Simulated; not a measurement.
# Which method gave which barrier?

Saddle point of C2H9NSi, closed shell (C₂H₉NSi (CN(C)[SiH3]) → C₂H₇NSi ([CH2][N]([CH3])[SiH2]) + H₂; bonds formed: H2–H6; bonds broken: Si1–H2, C5–H6), PBE0-D4/def2-TZVP structure:

```tsv
atom	x (Å)	y (Å)	z (Å)
Si1	-0.3032	1.5161	0.5268
H2	1.2432	1.4262	-0.7878
N3	-0.3389	-0.1985	0.0552
C4	0.1522	-1.1679	1.0272
C5	-0.1380	-0.4759	-1.2237
H6	1.1776	0.7964	-1.3801
H7	-1.2386	2.1752	-0.4363
H8	-0.9964	1.5196	1.8583
H9	1.2082	-1.3943	0.8538
H10	0.0391	-0.7672	2.0333
H11	-0.4262	-2.0916	0.9536
H12	-0.6708	0.0924	-1.9735
H13	0.2919	-1.4307	-1.5067
```

Basis: def2-TZVPP, with def2-QZVPP for the basis limit; cores frozen in the correlated methods. Extrapolation: Hartree–Fock as exp(−7.88 √X), correlation as X^−2.97. Four methods, as single points on the PBE0-D4 structures, gave these electronic barriers from the start structure: 235.0, 264.1, 295.8, 402.8 kJ/mol.

Problem. The methods were, in alphabetical order, BLYP-D4, HF, MP2, r2SCAN-D4. Which gave which? (A judgement: the text doesn't fix the answer.)

Solution. Computed: BLYP-D4 235.0; r2SCAN-D4 264.1; MP2 295.8; HF 402.8 kJ/mol. For comparison, CCSD(T) at an estimated basis limit (MP2 extrapolated from triple and quadruple zeta, plus CCSD(T) − MP2 in triple zeta) gives 295.9 kJ/mol.

No T1 diagnostic of these runs exceeds 0.020. The restricted Hartree–Fock reference is unstable towards an unrestricted one at one or more of these structures.

Labels in which every atom is bracketed show which atoms are joined, not bond orders.

For scale, one of the runs: CCSD(T)/def2-TZVPP, 261 basis functions, launched by `dft run in.yaml --threads 4 --pin off --events-out ev --progress --plain --max-ram 9574MiB`. The run took 110 s on 4 CPU threads of an Arm Neoverse V2 (shared host), with 6.2 GiB of host memory at its peak.
